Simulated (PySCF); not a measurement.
PySCF (NMR shieldings with GIAOs, density fitting), isolated neutral molecules in closed-shell states, PBE0-D3(BJ)/def2-SVP geometries kept fixed through all settings. Magnitudes of the dipole are compared, for one conformer each. Basis functions per molecule: 61–78 in pcSseg-0, 173–204 in aug-cc-pVDZ.

Dipole moment (D):

| molecule | PBE0/pcSseg-0 | PBE0/aug-cc-pVDZ |
| --- | --- | --- |
| N[SiH2]C#CCF | 0.62 | ? |
| C=N/C=C\[SiH2]F | 4.36 | 3.91 |
| O=COC[SiH3] | 1.71 | 2.02 |
| O[Si@H]1CCO1 | 2.77 | 2.17 |
| BSB(C)P | 1.52 | 1.15 |
| [H]/N=C\C(=C)[SiH2]F | 4.12 | 3.63 |
| F[Si@@H](Cl)[C@@H]1C[SiH2]1 | 3.88 | 2.98 |

**Question.** What should PBE0/aug-cc-pVDZ give for `N[SiH2]C#CCF`?

**Answer.** The basis change moves the other 6 molecules by -0.42 D on average (standard deviation 0.40), which puts `N[SiH2]C#CCF` at 0.62 − 0.42 = 0.20 D. A straight line through the pairs, y = 0.805x + 0.18, gives 0.68 D. The run gave 0.38 D: the mean change misses by 0.18, the line by 0.30 D.

**Question.** Which of the two rules would one have trusted beforehand?

**Answer.** Leaving out each listed molecule in turn and predicting it from the rest, the mean change misses by 0.309 D on average and the line by 0.422; so the mean change, and for `N[SiH2]C#CCF` it was the closer one.

**Question.** How even is the effect, and which conclusions about the order would change?

**Answer.** Among the 6 molecules with both values given it runs from -0.90 D for `F[Si@@H](Cl)[C@@H]1C[SiH2]1` to +0.31 D for `O=COC[SiH3]`; `N[SiH2]C#CCF` moves by -0.24 D, inside this range. The change is not of one sign for all. No pair among the 6 changes order.

The figures describe these molecules alone; neither level is taken as the truth.

Wall-clock times with 11 to 12 atoms in the input: PBE0/pcSseg-0 NMR shielding (7 runs), 3.9 to 7.3 s each; PBE0/aug-cc-pVDZ NMR shielding (7 runs), 14 to 29 s each. They ran on one thread of Arm Neoverse N1 or Arm Neoverse V1. This isn't a like-for-like benchmark. The hosts were shared with other jobs, which can slow a run.
